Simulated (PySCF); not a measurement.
## [Ti(CN)6]3-: bond length as a parameter

[Ti(CN)6]3- holds Ti(III), d1, at total charge -3. The structure is a model geometry with rigid ligands and bond lengths from ionic radii, not a minimum; coordination octahedral, point group Oh, metal–donor distances 2.07 Å.

The d shell alone is too small an active space for [Ti(CN)6]3- (an active orbital has only 0.69 squared overlap with the free ion's shell): its levels, fitted parameters, g values and moments show what this model gives and aren't sound predictions.

```
13

Ti    0.0000    0.0000    0.0000
C     0.0000    0.0000    2.0700
N     0.0000    0.0000    3.2350
C     0.0000    0.0000   -2.0700
N     0.0000    0.0000   -3.2350
C     2.0700    0.0000    0.0000
N     3.2350    0.0000    0.0000
C    -2.0700    0.0000    0.0000
N    -3.2350    0.0000    0.0000
C     0.0000    2.0700    0.0000
N     0.0000    3.2350    0.0000
C     0.0000   -2.0700    0.0000
N     0.0000   -3.2350    0.0000
```

Method (PySCF 2.14, density fitting): CASSCF(1,5) with orbitals averaged over all microstates of the shell, strongly contracted NEVPT2 on the averaged canonical orbitals; basis x2c-TZVPall on the metal, x2c-SVPall elsewhere; spin-free X2C; IEF-PCM water; spin-orbit coupling by state interaction with the mean-field operator over all roots.

All metal–ligand distances are scaled together.

| bond length | group | ground | next state (NEVPT2) / cm⁻¹ | orbital energies above the lowest (NEVPT2 fit) / cm⁻¹ | μeff(300 K) / μB |
| --- | --- | --- | --- | --- | --- |
| 1.904 Å | Oh | 2T2g | 2Eg 52754 | 0 0 0 52754 52754 | 1.99 |
| 1.966 Å | Oh | 2T2g | 2Eg 45749 | 0 0 0 45749 45749 | 1.98 |
| 2.029 Å | Oh | 2T2g | 2Eg 39229 | 0 0 0 39229 39229 | 1.97 |
| 2.070 Å | Oh | 2T2g | 2Eg 35329 | 0 0 0 35329 35329 | 1.96 |
| 2.111 Å | Oh | ? | ? | ? | ? |
| 2.174 Å | Oh | 2T2g | 2Eg 27206 | 0 0 0 27206 27206 | 1.95 |
| 2.256 Å | Oh | 2T2g | 2Eg 22191 | 0 0 0 22191 22191 | 1.94 |

Problem. Fill in the row at 2.111 Å.

Solution. ground: 2T2g; next state (NEVPT2) / cm⁻¹: 2Eg 31809; orbital energies above the lowest (NEVPT2 fit) / cm⁻¹: 0 0 0 31809 31809; μeff(300 K) / μB: 1.96.

Problem. With what power of the bond length does 10Dq, as fitted to the states, fall?

Solution. A log–log fit of these points gives 10Dq ∝ R^−5.1; a point-charge model has R^−5 (correlation -0.999).

At 1.904 Å, 1.966 Å, 2.029 Å, 2.070 Å, 2.111 Å, 2.174 Å, 2.256 Å the ground state is orbitally degenerate, so the regular structure would distort there (Jahn–Teller).

NEVPT2 lifts 2Eg from 30961 to 35329 cm⁻¹; on the d shell alone it tends to overshoot states that fill the eg-type orbitals. NEVPT2 on the d shell alone tends to put d–d bands too high for such charged or covalently bound ions.

Cost: 7 timed runs behind this (inputs of 13 atoms) took 22 to 38 s of wall time each (median 25 s), on one thread of Arm Neoverse V1. The hosts were shared with other jobs.
